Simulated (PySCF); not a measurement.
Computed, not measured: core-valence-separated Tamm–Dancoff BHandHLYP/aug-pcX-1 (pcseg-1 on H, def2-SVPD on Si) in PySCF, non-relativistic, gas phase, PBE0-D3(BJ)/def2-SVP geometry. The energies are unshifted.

Main lines of an unknown, eV (oscillator strength): C K: 282.8 (0.053), 282.8 (0.054), 283.1 (0.053), 283.2 (0.054), 285.9 (0.012); N K: 398.9 (0.007), 399.1 (0.007), 399.9 (0.025), 400.1 (0.019), 400.1 (0.012). Listed: the first five lines at most of each edge with a tenth or more of its strongest line's intensity; roots within 0.03 eV on the same or equivalent atoms are summed. Only the lowest roots were sought, and the top ones are left out.

Question: Which candidate gives them?
A. `N#CC[SiH2][SiH2]N`
B. `C#C[SiH2]N[SiH2]N`
C. `C[Si@@H](C#N)N[SiH3]`
D. `C=C[SiH]1N[SiH2]N1`

Answer: B. 

- `C#C[SiH2]N[SiH2]N`: C K: 282.8 (0.053), 282.8 (0.054), 283.1 (0.053), 283.2 (0.054), 285.9 (0.012); N K: 398.9 (0.007), 399.1 (0.007), 399.9 (0.025), 400.1 (0.019), 400.1 (0.012). First C line listed at 282.8 eV, hole on the alkyne carbon (1s→π*); first N line listed at 398.9 eV, hole on the nitrogen bridging silicon atoms.
- `N#CC[SiH2][SiH2]N`: C K: 284.1 (0.065), 284.3 (0.065), 286.3 (0.017), 286.5 (0.019), 287.1 (0.012); N K: 397.3 (0.062), 397.5 (0.061), 399.9 (0.030), 400.2 (0.010), 400.6 (0.026). First C line listed at 284.1 eV, hole on the nitrile carbon (1s→π*); first N line listed at 397.3 eV, hole on the nitrile nitrogen (1s→π*).
- `C=C[SiH]1N[SiH2]N1`: C K: 282.0 (0.052), 282.2 (0.064), 285.5 (0.016), 285.9 (0.008), 286.5 (0.020); N K: 399.4 (0.033), 399.6 (0.021), 399.8 (0.028), 400.4 (0.011), 400.4 (0.018). First C line listed at 282.0 eV, hole on the alkene CH carbon (1s→π*); first N line listed at 399.4 eV, hole on the nitrogen bridging silicon atoms.
- `C[Si@@H](C#N)N[SiH3]`: C K: 282.9 (0.050), 283.0 (0.052), 285.7 (0.007), 286.0 (0.026), 286.1 (0.031); N K: 396.7 (0.062), 396.8 (0.062), 400.0 (0.025), 400.5 (0.031), 400.9 (0.011). First C line listed at 282.9 eV, hole on the cyano carbon (1s→π*); first N line listed at 396.7 eV, hole on the cyano nitrogen (1s→π*).

One conformer each; other structures than these candidates weren't tested.

Conformer computed: `[CH:1]#[C:2][SiH2:3][NH:4][SiH2:5][NH2:6]`: C2–Si3–N4–Si5 70°, Si3–N4–Si5–N6 -18°, H–N6–Si5–N4 -61°, H–N6–Si5–N4 137°.

Time and hardware: 4 timed runs behind this (inputs of 14 atoms) took 13 to 33 s of wall time each, on one thread of various Arm Neoverse processors. The hosts were shared with other jobs.
